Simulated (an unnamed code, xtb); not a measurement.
PBE against PBE0 for isotetrasilane (SMILES [SiH3][SiH]([SiH3])[SiH3]), multiplicity 1. Each level is taken at its own relaxed geometries (xtb for GFN2-xTB; the unnamed code for the rest; where no basis is named, def2-TZVP; DFT functionals carry a dispersion term only where D3 is named).

The structure compared is the lowest at PBE0 among those that both levels reach and that pass the checks made (modes over 15 cm⁻¹, clear bonding, no singlet with degenerate open orbitals and, where defined, T1 under 0.022 for singlets or 0.03 for open shells and <S²> within 0.1 of the pure value). Its geometry at PBE0:

```xyz
14

Si     0.0379     2.0140    -0.9353
Si     0.0278     0.2434     0.5966
Si     1.8938    -1.1308     0.2619
Si    -1.9448    -1.0003     0.3865
H      1.2811     2.8201    -0.7983
H     -0.0281     1.4764    -2.3212
H     -1.1339     2.9043    -0.7159
H      0.0917     0.8072     1.9779
H      1.9036    -2.2499     1.2424
H      3.1527    -0.3525     0.4145
H      1.8540    -1.7035    -1.1108
H     -3.1356    -0.1387     0.6183
H     -2.0326    -1.5712    -0.9848
H     -1.9674    -2.1186     1.3679
```
Charge 0, spin multiplicity 1.

```tsv
quantity	GFN2-xTB	PBE	PBE0	PBE − PBE0
mean Si–H bond (Å)	1.467	1.498	1.489	+0.009
mean Si–Si bond (Å)	2.328	2.350	2.341	+0.009
highest mode (cm⁻¹)	2241	2168	2228	-60
harmonic zero-point energy (kcal/mol)	49.75	50.69	52.31	-1.63
```

The ab initio and DFT runs are restricted. Only some starts were tried; other isomers or loose complexes may lie lower. Modes are matched by rank, not by symmetry. 

PBE0 is itself an approximate functional, so these are differences between two approximations. Differences are taken before rounding.
Bonds are judged by distance (1.2 times the sum of covalent radii, 1.32 for bridging hydrogen, 1.5 where pieces are held stiffly; atoms across a flat four-ring of two O, N, S or halogen bridges, and doubly bridged s-block atoms, are not joined).
